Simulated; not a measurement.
The numbers below are computed, except where a source is named.
Neutral darmstadtium, 110 electrons, occupied as [Hg] 5f14 6p4 6d9 7s1 6f2 (a chosen configuration; the ground configuration is not known).

Level of theory: scalar-relativistic Kohn-Sham, TASK exchange with Perdew-Wang LDA correlation, spin-polarised, spherical densities, finite nucleus; open shells are filled with parallel spins first (spin-orbit coupling, left out, can overturn this in heavy ions); meta-GGA in the generalised Kohn-Sham scheme; Fermi nuclear charge, rms radius 6.05 fm (estimated from 0.836 A^(1/3) + 0.57 fm) (a radial shooting solver on a logarithmic mesh with Libxc functionals).

Energy parts (Ry):
| part | energy |
|---|---|
| total | -89347.3399 |
| kinetic | 116433.7301 |
| electron-nucleus | -236355.5648 |
| Hartree | 31879.8460 |
| exchange-correlation | -1305.3513 |

Orbitals (lengths in bohr, moments of r in powers of bohr):
| orbital | occ. | eigenvalue (Ry) | <r^4> | <r^2> |
|---|---|---|---|---|
| 1s up | 1 | -13461.99 | 6.996e-08 | 0.0001500 |
| 1s down | 1 | -13461.97 | 6.996e-08 | 0.0001500 |
| 2s up | 1 | -2720.958 | 8.630e-06 | 0.002186 |
| 2s down | 1 | -2720.943 | 8.630e-06 | 0.002186 |
| 2p up | 3 | -2071.599 | 0.00001012 | 0.002234 |
| 2p down | 3 | -2071.579 | 0.00001012 | 0.002234 |
| 3s up | 1 | -727.9780 | 0.0003067 | 0.01420 |
| 3s down | 1 | -727.9673 | 0.0003067 | 0.01420 |
| 3p up | 3 | -553.9554 | 0.0004434 | 0.01681 |
| 3p down | 3 | -553.9441 | 0.0004434 | 0.01681 |
| 3d up | 5 | -443.7644 | 0.0003564 | 0.01433 |
| 3d down | 5 | -443.7511 | 0.0003564 | 0.01433 |
| 4s up | 1 | -207.3287 | 0.005754 | 0.06353 |
| 4s down | 1 | -207.3096 | 0.005753 | 0.06353 |
| 4p up | 3 | -150.8106 | 0.009166 | 0.07962 |
| 4p down | 3 | -150.7900 | 0.009163 | 0.07961 |
| 4d up | 5 | -108.7177 | 0.01117 | 0.08589 |
| 4d down | 5 | -108.6946 | 0.01117 | 0.08588 |
| 4f up | 7 | -68.98472 | 0.01031 | 0.07812 |
| 4f down | 7 | -68.96269 | 0.01031 | 0.07810 |
| 5s up | 1 | -53.93632 | 0.08554 | 0.2481 |
| 5s down | 1 | -53.89023 | 0.08555 | 0.2482 |
| 5p up | 3 | -35.21641 | 0.1546 | 0.3310 |
| 5p down | 3 | -35.17631 | 0.1542 | 0.3308 |
| 5d up | 5 | -19.95986 | 0.2702 | 0.4282 |
| 5d down | 5 | -19.91073 | 0.2679 | 0.4268 |
| 6s up | 1 | -10.68119 | 1.579 | 1.057 |
| 6s down | 1 | -10.50007 | 1.565 | 1.051 |
| 5f up | 7 | -5.88377 | 0.7335 | 0.6550 |
| 5f down | 7 | -5.78886 | 0.7118 | 0.6461 |
| 6p up | 3 | -5.66522 | 3.989 | 1.652 |
| 6p down | 1 | -5.43874 | 4.000 | 1.654 |
| 6d up | 5 | -1.79656 | 16.25 | 3.200 |
| 7s up | 1 | -1.70805 | 43.90 | 5.542 |
| 6d down | 4 | -1.58127 | 17.27 | 3.271 |
| 6f up | 2 | -0.02834 | 37830 | 160.4 |

The highest occupied level is 6f up at -0.386 eV. The spin density at the nucleus is 1866 e/bohr^3 (1s -80, 2s 0, 3s 12, 4s 2, 5s 17, 6s -180, 7s 2094).

Empty levels of this run are not shown, since the potential may be unsettled where no density lies.

Run time: the calculation behind this took 0.39 s (wall time) on one thread (processor not recorded).
